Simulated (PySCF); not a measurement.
C2H7N2, SMILES [NH]CCN (connectivity only; charge and spin as stated), charge -1, multiplicity 1.

Geometry: PBE-D3(BJ)/def2-SVPD. The spin state was assumed, not searched. The isomer is the one that the SMILES or the coordinates give; other isomers of the formula were not compared. One conformer was computed; it need not be the lowest.

Calculation: PBE-D3(BJ)/def2-SVPD run with PySCF.

No scaling factor is applied to the harmonic values.

Computed normal modes with their intensities:
```
mode  ν (cm⁻¹)  IR (km/mol)  moving atoms (share of kinetic energy)
----  --------  -----------  --------------------------------------
1          144          6.4                  H 36 %, N 33 %, C 31 %
2          202         30.2                                  H 91 %
3          282          3.3                  H 35 %, N 33 %, C 33 %
4          362        110.3                          H 79 %, N 15 %
5          474         16.1                  N 62 %, H 19 %, C 19 %
6          751         20.5                                  H 91 %
7          815         77.7                  H 65 %, C 22 %, N 12 %
8          880         51.6                          C 51 %, H 41 %
9          982          7.8                  H 51 %, C 33 %, N 16 %
10        1015         11.2                  H 54 %, C 30 %, N 17 %
11        1096        115.9                  H 55 %, C 25 %, N 21 %
12        1122        107.6                  H 46 %, C 30 %, N 23 %
13        1147          7.2                  H 62 %, C 24 %, N 13 %
14        1223         10.8                          H 86 %, C 11 %
15        1260         87.9                          H 70 %, C 24 %
16        1277          2.4                          H 77 %, C 16 %
17        1287         23.3                          H 82 %, C 15 %
18        1353         21.2                          H 90 %, C 10 %
19        1423          4.7                                  H 92 %
20        1542         45.1                                  H 93 %
21        2307        830.1                                  H 94 %
22        2801        112.7                                  H 93 %
23        2869        119.6                                  H 94 %
24        2967         67.7                           H 91 %, C 9 %
25        3288        112.2                                  H 94 %
26        3308        136.6                                  H 95 %
27        3453          3.1                                  H 93 %
```
